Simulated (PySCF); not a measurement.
Electrostatic solvation of a mixed set.

Computed with PySCF at B3LYP/def2-SVPD, non-relativistic, each on one gas-phase PBE0-D3(BJ)/def2-SVP geometry that isn't relaxed in the solvent. The solvent is an IEF-PCM continuum (van der Waals radii × 1.2). The model holds no explicit solvent molecules, cavitation or dispersion.

Question: Order them by E(solvent) − E(gas) in benzene (ε = 2.271), most negative first (kcal/mol).
A. `CC#CB1OCCO1`
B. `[OH:1][B:2]([OH:3])[C:4]1=[CH:5][CH:6]=[CH:7][CH2:8]1` with H–O1–B2–O3 179°, O1–B2–O3–H 0°
C. `[CH3:1][C:2]1=[CH:3][C:4]/1=[CH:5]/[B:6]([OH:7])[OH:8]` with C5–B6–O7–H 0°, C5–B6–O8–H 180°

Answer: C (-3.5), B (-3.2), A (-2.8).

```
          SMILES  charge  ΔE (kcal/mol)  polarisation term (kcal/mol)  HOMO shift (eV)  dipole gas (D)  dipole solvent (D)  atoms  lowest singlet, gas (eV)  lowest singlet, solvent (eV)
CC1=CC/1=C/B(O)O       0           -3.5                          -3.7            -0.04            2.36                2.71     15                      4.38                          4.49
  OB(O)C1=CC=CC1       0           -3.2                          -3.3            +0.04            1.05                1.21     15                      4.71                          4.62
     CC#CB1OCCO1       0           -2.8                          -3.1            -0.10            0.62                0.68     15                      5.37                          5.40
```

The polarisation term is half the interaction of the solute with the induced surface charges. Singlets are vertical TDDFT energies (frozen core, non-equilibrium response), the lowest in each medium.

Cost: 6 timed runs behind this (TDDFT B3LYP/def2-SVPD; inputs of 15 atoms) took 38 s to 6.4 min of wall time each (median 82 s), on one thread of Arm Neoverse N1 or Intel Xeon Platinum 8259CL. The hosts were shared, so the times are rough.
